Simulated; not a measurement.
Fr XXXVI, 52 electrons, occupied as [Kr] 4d10 4f6. Method: scalar-relativistic Kohn-Sham, SCAN, spin-polarised, spherical densities, finite nucleus; open shells are filled with parallel spins first (spin-orbit coupling, left out, can overturn this in heavy ions); meta-GGA in the generalised Kohn-Sham scheme; Fermi nuclear charge, rms radius 5.6951 fm; computed with a radial shooting solver on a logarithmic mesh with Libxc functionals.

X-ray form factor f0, the Fourier transform of the density (f0(0) = 52):

sin(theta)/lambda (1/angstrom)  f0 (electrons)
0.05                                    51.927
0.1                                     51.710
0.15                                    51.351
0.2                                     50.855
0.25                                    50.227
0.3                                     49.477
0.4                                     47.641
0.5                                     45.434
0.6                                     42.950
0.8                                     37.553
1                                       32.188
1.25                                    26.324
1.5                                     21.824
2                                       16.471

The calculation behind this took 0.22 s on one thread (processor not recorded).
